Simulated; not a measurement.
Computed with an electronic-structure code on PBE0-D4/def2-TZVP structures; ΔE is electronic, products minus reactants. CCSD(T)/CBS adds triple-zeta CCSD(T) − MP2 to the extrapolated MP2 energy (def2 sets, frozen cores). This one scheme is used for every species. Functionals use def2-TZVPP. Elements past krypton have def2 core potentials. For In outer-core shells are correlated without core-valence functions, which leaves a few kJ/mol of doubt a bond. One conformer a species, not always the lowest.

Consider the ligand exchange at the In–S bond: `C[S][In]([Cl])[Cl]` + `O[SiH3]` → `[SiH3][O][In]([Cl])[Cl]` + CH₃SH.

```json
{"species": "`C[S][In]([Cl])[Cl]`", "B2PLYP energy (Eh)": "-1548.19585"}
{"species": "`O[SiH3]`", "B2PLYP energy (Eh)": "-367.02731"}
{"species": "`[SiH3][O][In]([Cl])[Cl]`", "B2PLYP energy (Eh)": "-1476.64472"}
{"species": "CH₃SH", "B2PLYP energy (Eh)": "-438.55938"}
```

Problem. Work out ΔE.

Solution. ΔE = (-1476.64472) + (-438.55938) − (-1548.19585) − (-367.02731) = 0.01906 Eh = +50.0 kJ/mol. CCSD(T)/CBS gives +49.4 kJ/mol.

Largest T1 diagnostic among the species: 0.014.

At CCSD(T), def2-SVP lies −12.7 kJ/mol from the extrapolated value and def2-TZVPP −1.4 kJ/mol. In def2-TZVPP, CCSD(T) changes the Hartree–Fock value by +6.0 kJ/mol (the triples alone add +1.3 kJ/mol) and MP2 changes it by +11.5 kJ/mol.

Wall times of runs on species here (6 to 8 atoms): PBE0-D4/def2-TZVPP single point (4 runs), 0.35 to 4.4 s each; CCSD(T)/def2-TZVPP single point (4 runs), 1.4 s to 3.8 min each. They ran on 2 to 4 threads of Arm Neoverse V2 or Intel Xeon 6975P-C (where recorded). Some hosts were shared, and the program was a development build.
